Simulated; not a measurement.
Relaxed structures of C2H5BS, singlet (PBE0-D4/def2-TZVP; forces vanish, vibrations not checked; lower isomers may exist, and structures with a doubtful reference or unclear bonds are left out; Å). Basis: def2-TZVPP; cores frozen in the correlated methods.

Problem. Rank them by CCSD(T) energy, lowest first, and give each one's height above the lowest. Links in brackets join atoms within 1.22 times the sum of their covalent radii (1.1 for two metals). (Judge from chemistry; the value comes from the calculation.)
A.
C₂H₅BS ([BH][CH][S][CH3])
```
9
angstrom
B 0.3305 0.1728 -1.6400
C -0.8924 0.3303 -1.0074
S -1.2917 0.1649 0.6801
C 0.3197 -0.2611 1.3354
H 1.3560 0.0446 -2.1970
H -1.7516 0.5958 -1.6221
H 0.2131 -0.3969 2.4115
H 1.0361 0.5433 1.1470
H 0.6802 -1.1937 0.8926
```
B.
C₂H₅BS ([BH2][S][CH][CH2])
```
9
angstrom
B -0.0662 -0.6171 1.7275
C -0.6710 0.3266 -0.8708
S -1.2652 0.2620 0.7901
C 0.5891 0.4789 -1.2463
H 0.8449 0.5141 -2.2989
H -1.4714 0.2711 -1.6017
H -0.3104 -0.7143 2.8901
H 1.3977 0.5656 -0.5301
H 0.9026 -1.0887 1.2209
```
C.
C₂H₅BS ([CH2]1[BH]2[CH2][S]12)
```
9
angstrom
B 0.3837 -0.1151 -0.6857
C -0.8116 0.8432 -0.9857
S -1.2358 -0.2757 0.4270
C 0.5363 0.0402 0.8602
H 0.7881 -1.0033 -1.3674
H -1.4380 0.6786 -1.8589
H 0.9773 -0.7603 1.4488
H 0.6257 1.0172 1.3307
H -0.8162 1.8762 -0.6439
```

Solution. The calculation gives: C (0.000 eV), B (0.044 eV), A (1.738 eV). Heights count from the lowest.

T1 diagnostic: at most 0.015.

For scale, one of the runs: CCSD(T)/def2-TZVPP, 205 basis functions, launched by `dft run in.yaml --threads 2 --pin off --events-out ev --progress --plain --max-ram 4352MiB`. Hardware: 2 CPU threads of an Arm Neoverse V2, shared host. Wall time 73 s; peak host memory 2.6 GiB.
